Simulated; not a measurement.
Reactions of BrF$_{2}$H$_{3}$Si$_{2}$, SMILES `F[Si](F)([SiH3])Br`.

Computed with an electronic-structure code on PBE0-D4/def2-TZVP structures; ΔE is electronic, products minus reactants. CCSD(T)/CBS adds triple-zeta CCSD(T) − MP2 to the extrapolated MP2 energy (def2 sets, frozen cores). This one scheme is used for every species, atoms too. For atomizations the MP2-based limit and the directly extrapolated one differ by several kJ/mol either way, and by 10 to 25 for some Ge, Se and Sn compounds, so smaller differences from it don't rank the levels. DFT in def2-TZVPP. B3LYP here is the variant with VWN-RPA as its local correlation; programs differ in this. Open shells (•) are unrestricted, without spin–orbit coupling. Spin–orbit coupling would lower the free atoms: a little for F, Si; clearly for Br. def2 core potentials past Kr. Bonds to Br, In are less sure, by a few kJ/mol each and by 10 to 20 or more in all where they break to atoms, as the def2 sets lack core-valence functions. Scalar relativity is left out up to krypton. Each species was taken in one conformer, which may not be the lowest.

```tsv
reaction	B3LYP-D4 (kJ/mol)	CCSD/CBS(def2) (kJ/mol)	CCSD(T)/CBS(def2) (kJ/mol)
`F[Si](F)([SiH3])Br` + H₂ → `F[SiH](F)Br` + SiH₄	-21	-30	-24
`F[Si](F)([SiH3])Br` → `F[SiH](F)Br` + `[SiH2]`	233	226	232
`F[Si](F)([SiH3])Br` + `OBCBr` → `OBC[SiH3]` + `F[Si](F)(Br)Br`	-143	-154	-153
`F[Si](F)([SiH3])Br` + `F[SiH2]F` → `F[Si](F)(F)Br` + `F[SiH2][SiH3]`	15	11	12
`F[Si](F)([SiH3])Br` + `C=[CH][AlH2]` → `C=C[Si](F)(F)[SiH3]` + `[AlH2][Br]`	-67	-70	-69
`F[Si](F)([SiH3])Br` + `BC` → `B[Si](F)(F)[SiH3]` + `CBr`	193	197	197
`F[Si](F)([SiH3])Br` + `C=CCO` → `C=CCO[SiH3]` + `F[SiH](F)Br`	-83	-90	-87
`F[Si](F)([SiH3])Br` + `[OH][InH2]` → `F[Si](F)(Br)[O][InH2]` + SiH₄	-157	-167	-163
`F[Si](F)([SiH3])Br` + `C=O` → `O=C[Si](F)(F)[SiH3]` + HBr	118	123	122
`F[Si](F)([SiH3])Br` → Br• + 2 F• + 3 H• + 2 Si•	2719	2728	2767
```

Largest T1 diagnostic: 0.017, for `[OH][InH2]`.

Wall-clock times of runs on species here (2 to 13 atoms): PBE0-D4/def2-TZVPP single point (24 runs), 0.05 to 10 s each on 2 to 4 threads, plus one NVIDIA H100 GPU for one of the runs; PBE0-D4/def2-TZVP vibrational analysis (22 runs), 0.15 s to 3.4 min each on 2 to 4 threads, plus one NVIDIA H100 GPU for one of the runs. They ran on various AMD EPYC, Arm Neoverse and Intel Xeon processors (where recorded). Some hosts and some GPUs were shared, and the program was a development build.
